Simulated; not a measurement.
Values are calculated unless marked as measured or tabulated.
All-electron atom: Po2+ in [Hg] 6p2 (the NIST ground configuration).

Level of theory: Dirac Kohn-Sham, Slater X-alpha with alpha = 0.917, spin-unpolarised, spherical densities, point nucleus; open shells are shared between the two j in proportion to 2j + 1 (a radial shooting solver on a logarithmic mesh with Libxc functionals).

Energy parts (hartree):
| part | energy |
|---|---|
| total | -22371.5686 |
| kinetic | 26297.7349 |
| electron-nucleus | -56680.1011 |
| Hartree | 8544.9949 |
| exchange | -534.1973 |

Orbitals (lengths in bohr, moments of r in powers of bohr; r(90%) holds 90 % of the orbital's charge):
1s1/2: occ. 2; eigenvalue (hartree) -3432.597; <1/r> 105.5; r(90%) 0.0285; small-component weight 1.04e-01
2s1/2: occ. 2; eigenvalue (hartree) -621.4756; <1/r> 26.22; r(90%) 0.101; small-component weight 2.40e-02
2p1/2: occ. 2; eigenvalue (hartree) -598.1016; <1/r> 26.16; r(90%) 0.0885; small-component weight 2.41e-02
2p3/2: occ. 4; eigenvalue (hartree) -507.1312; <1/r> 20.57; r(90%) 0.101; small-component weight 2.11e-02
3s1/2: occ. 2; eigenvalue (hartree) -151.9477; <1/r> 9.612; r(90%) 0.247; small-component weight 8.14e-03
3p1/2: occ. 2; eigenvalue (hartree) -141.2584; <1/r> 9.524; r(90%) 0.239; small-component weight 8.10e-03
3p3/2: occ. 4; eigenvalue (hartree) -120.7607; <1/r> 8.055; r(90%) 0.262; small-component weight 7.20e-03
3d3/2: occ. 4; eigenvalue (hartree) -103.1777; <1/r> 7.962; r(90%) 0.235; small-component weight 7.10e-03
3d5/2: occ. 6; eigenvalue (hartree) -98.83116; <1/r> 7.640; r(90%) 0.242; small-component weight 6.86e-03
4s1/2: occ. 2; eigenvalue (hartree) -36.18377; <1/r> 4.099; r(90%) 0.528; small-component weight 2.85e-03
4p1/2: occ. 2; eigenvalue (hartree) -31.47841; <1/r> 3.992; r(90%) 0.535; small-component weight 2.75e-03
4p3/2: occ. 4; eigenvalue (hartree) -26.36519; <1/r> 3.483; r(90%) 0.583; small-component weight 2.41e-03
4d3/2: occ. 4; eigenvalue (hartree) -18.68172; <1/r> 3.295; r(90%) 0.602; small-component weight 2.21e-03
4d5/2: occ. 6; eigenvalue (hartree) -17.72121; <1/r> 3.182; r(90%) 0.617; small-component weight 2.12e-03
4f5/2: occ. 6; eigenvalue (hartree) -7.67927; <1/r> 2.871; r(90%) 0.662; small-component weight 1.77e-03
4f7/2: occ. 8; eigenvalue (hartree) -7.45111; <1/r> 2.828; r(90%) 0.671; small-component weight 1.74e-03
5s1/2: occ. 2; eigenvalue (hartree) -7.26215; <1/r> 1.740; r(90%) 1.14; small-component weight 8.10e-04
5p1/2: occ. 2; eigenvalue (hartree) -5.58444; <1/r> 1.623; r(90%) 1.22; small-component weight 7.23e-04
5p3/2: occ. 4; eigenvalue (hartree) -4.55047; <1/r> 1.435; r(90%) 1.34; small-component weight 6.10e-04
5d3/2: occ. 4; eigenvalue (hartree) -2.16039; <1/r> 1.175; r(90%) 1.66; small-component weight 4.25e-04
5d5/2: occ. 6; eigenvalue (hartree) -2.02484; <1/r> 1.133; r(90%) 1.72; small-component weight 4.00e-04
6s1/2: occ. 2; eigenvalue (hartree) -1.34610; <1/r> 0.6766; r(90%) 2.75; small-component weight 1.58e-04
6p1/2: occ. 0.666667; eigenvalue (hartree) -0.94481; <1/r> 0.5805; r(90%) 3.20; small-component weight 1.17e-04
6p3/2: occ. 1.33333; eigenvalue (hartree) -0.81179; <1/r> 0.5177; r(90%) 3.53; small-component weight 9.61e-05

The highest occupied level is 6p3/2 at -22.090 eV. The density falls to 0.001 e/bohr^3 at r = 3.91 bohr. For comparison, the ionisation energy in NIST's Atomic Spectra Database is 27 eV (semi-empirical). In exact Kohn-Sham theory the highest level is minus the ionisation energy, but local and semilocal functionals leave it too shallow, through self-interaction and a potential that decays too fast; potentials with the right tail come closer.

Beside tabulated values, note that spin-unpolarised runs miss the spin-polarisation part of the exchange energy of open shells.

The calculation behind this took 0.14 s of wall time on one thread (processor not recorded).
